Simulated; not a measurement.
Reaction (redistribution): `O/C=C/B(O)Cl` + `BC` → `OBCl` + `CB/C=C/O`

Program: an electronic-structure code. Geometries: PBE0-D4/def2-TZVP. ΔE: electronic, gas phase. CCSD(T)/CBS is the MP2 limit (def2-TZVPP, def2-QZVPP) plus CCSD(T) − MP2 in def2-TZVPP, frozen cores. This one scheme is used for every species. Double bonds are as drawn, so ΔE can hold a change between cis and trans. One conformer a species, not always the lowest.

```tsv
species	CCSD(T)/CBS(def2) energy (Eh)
`O/C=C/B(O)Cl`	-713.52524
`BC`	-65.83255
`OBCl`	-561.03999
`CB/C=C/O`	-218.32002
```

(1) Work out ΔE.

Largest T1 diagnostic among the species: 0.013.

Answers

(1) ΔE = (-561.03999) + (-218.32002) − (-713.52524) − (-65.83255) = -0.00222 Eh = -5.8 kJ/mol.

Leaving LDA and LC-ωPBE aside and taking each functional with its dispersion term where it has one, the values, not all of them listed here, spread over 7.1 kJ/mol, from PBE-D4 to BHLYP-D4. In def2-TZVPP, CCSD(T) changes the Hartree–Fock value by −7.7 kJ/mol (the triples alone add −1.4 kJ/mol) and MP2 changes it by −7.3 kJ/mol.

Wall times of runs on species here: CCSD(T)/def2-QZVPP single point (2 runs), 6.5 s to 4.8 min each. They ran on 2 threads (processor not recorded), plus one NVIDIA H100 GPU for one of the runs. Some shared GPUs; development build.
